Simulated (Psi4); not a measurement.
C4H9LiO (SMILES [Li][O]C(C)(C)C), singlet, geometry from GFN2-xTB (such geometries of metal compounds can be far from the true shape), with bond 13-6 (C–H) at 3.0 times its length. The run is restricted HF, which keeps the electrons of the broken bond paired: it describes such a stretched bond poorly and puts the energy too high.

Psi4 was given this input:
```
memory 2 GB

molecule mol {
0 1
Li    0.952825    1.839100    1.901016
O     0.432552    0.834893    0.863001
C    -0.035026   -0.067605   -0.069881
C     1.009963   -1.173501   -0.300873
C    -1.341387   -0.709986    0.429250
C    -0.307909    0.649476   -1.403933
H     0.658894   -1.895049   -1.033882
H     1.208243   -1.683966    0.639096
H     1.936718   -0.725713   -0.653071
H    -1.155500   -1.218008    1.373067
H    -1.725533   -1.425014   -0.293488
H    -2.084437    0.066966    0.595546
H     2.451517    2.021662   -2.477970
H    -1.045512    1.433593   -1.247299
H    -0.677517   -0.046428   -2.152459
}

set {
  basis sto-3g
  reference rhf
  stability_analysis check
  scf_type pk
}

energy('scf')
print_variables()
```

Problem. Predict the total energy from HF/STO-3G run with Psi4.

Solution. -235.6734 Eh

Problem. Predict the dipole moment from HF/STO-3G.

Solution. 2.68 D

Problem. Estimate the number of basis functions that HF/STO-3G returns for this input.

Solution. 39

Problem. Give the nuclear repulsion energy at the level HF/STO-3G.

Solution. 207.6871 Eh
